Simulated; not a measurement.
Reactions of CH5AlO2S (`C[O][Al]([OH])[SH]`).

Isolated molecules relaxed with PBE0-D4/def2-TZVP; ΔE leaves out vibrations. CCSD(T)/CBS adds triple-zeta CCSD(T) − MP2 to the extrapolated MP2 energy (def2 sets, frozen cores). This one scheme is used for every species. Functionals use def2-TZVPP. Each species was taken in one conformer, which may not be the lowest.

```csv
reaction,PBE-D4 (eV),r2SCAN-D4 (eV),B2PLYP (eV)
`C[O][Al]([OH])[SH]` + `CCB(O)O` → `CCB(O)OC` + `[OH][Al]([OH])[SH]`,-0.05,-0.06,-0.06
`C[O][Al]([OH])[SH]` + `OC(O)=CCl` → `[OH][Al]([SH])[Cl]` + `COC=C(O)O`,-0.27,-0.28,-0.25
`C[O][Al]([OH])[SH]` + `C[SiH](O)Cl` → `C[O][Al]([CH3])[OH]` + `O[SiH](S)Cl`,0.44,0.50,0.51
`C[O][Al]([OH])[SH]` + `FC[SiH2]F` → `[OH][Al]([SH])[CH2]F` + `CO[SiH2]F`,0.20,0.23,0.21
```

Q: Give the CCSD(T)/CBS values in the same order. (Best estimate.)

A: The calculation gave: -0.08, -0.26, 0.52, 0.21 eV.

Largest T1 diagnostic: 0.012, for `COC=C(O)O`.

Wall times of runs on species here: PBE0-D4/def2-TZVP vibrational analysis (10 runs), 85 s to 4.5 min each. They ran on 2 to 4 threads of various Arm Neoverse and Intel Xeon processors (where recorded). Some shared hosts; development build.
